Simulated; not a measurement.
Trend from Rf3+ to Hs3+: ionisation energy by Delta-SCF between NIST ground configurations, and size. Method: scalar-relativistic Kohn-Sham, r2SCAN, spin-polarised, spherical densities, finite nucleus; open shells are filled with parallel spins first (spin-orbit coupling, left out, can overturn this in heavy ions); meta-GGA in the generalised Kohn-Sham scheme; Fermi nuclear charge, rms radius of each element as measured or else 0.836 A^(1/3) + 0.57 fm; computed with a radial shooting solver on a logarithmic mesh with Libxc functionals.

species      configuration  configuration of the ion  IE (eV)  NIST (eV)       kind  -e(HOMO) (eV)  outermost  <r> outermost (bohr)
Rf3+         [Rn] 5f14 7s1                 [Rn] 5f14   31.713      31.87     theory    28.496 (7s)         7s                  2.71
Db3+         [Rn] 5f14 6d2             [Rn] 5f14 6d1   33.019         33     theory    27.933 (6d)         6d                  2.04
Sg3+         [Rn] 5f14 6d3             [Rn] 5f14 6d2   35.433       35.5  semi-emp.    30.132 (6d)         6d                  1.96
Bh3+         [Rn] 5f14 6d4             [Rn] 5f14 6d3   37.750       37.3  semi-emp.    32.248 (6d)         6d                  1.88
Hs3+     [Rn] 5f14 6d4 7s1             [Rn] 5f14 6d4   39.203       37.7  semi-emp.    35.072 (7s)         7s                  2.33

Reference values: NIST Atomic Spectra Database (exp. = measured, semi-emp. = semi-empirical, theory = theoretical value adopted there). Open shells are spherical and high-spin; term and fine-structure splittings are not resolved. Spin-orbit splitting is averaged out at the scalar-relativistic level.

Time and hardware: 10 timed runs behind this took 0.38 to 0.45 s of wall time each (median 0.41 s), on one thread (processor not recorded).
